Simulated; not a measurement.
Reaction (ligand exchange at the Si–C bond): `C=N[SiH](C)F` + NH₃ → `C=N[SiH](N)F` + CH₄

Program: an electronic-structure code. Geometries: PBE0-D4/def2-TZVP. ΔE: electronic, gas phase. CCSD(T)/CBS is the MP2 limit (def2-TZVPP, def2-QZVPP) plus CCSD(T) − MP2 in def2-TZVPP, frozen cores. This one scheme is used for every species. Functionals use def2-TZVPP. One conformer a species, not always the lowest.

```
       species  B97M-V energy (Eh)
`C=N[SiH](C)F`          -523.97922
           NH₃           -56.57145
`C=N[SiH](N)F`          -540.04456
           CH₄           -40.53068
```

Problem. Work out ΔE.

Solution. ΔE = (-540.04456) + (-40.53068) − (-523.97922) − (-56.57145) = -0.02457 Eh = -15.4 kcal/mol. CCSD(T)/CBS gives -15.4 kcal/mol.

Largest T1 diagnostic among the species: 0.012.

From BLYP to BHLYP (50 % exact exchange), in def2-TZVPP and without D4, ΔE moves by −1.7 kcal/mol. In def2-TZVPP, CCSD(T) changes the Hartree–Fock value by +2.6 kcal/mol (the triples alone add +0.3 kcal/mol) and MP2 changes it by +2.1 kcal/mol. Leaving LDA and LC-ωPBE aside and taking each functional with its dispersion term where it has one, the values, not all of them listed here, spread over 3.1 kcal/mol, from BHLYP-D4 to revPBE-D4. LDA lies −1.1 kcal/mol from PBE without D4.

Wall-clock times of runs on species here (4 to 11 atoms): revPBE-D4/def2-TZVPP single point (4 runs), 0.25 to 1.7 s each; PBE0-D4/def2-TZVP vibrational analysis (4 runs), 1.7 s to 2.3 min each. They ran on 2 to 4 threads of various AMD EPYC and Arm Neoverse processors (where recorded). Some hosts were shared with other jobs. The program was a development build.
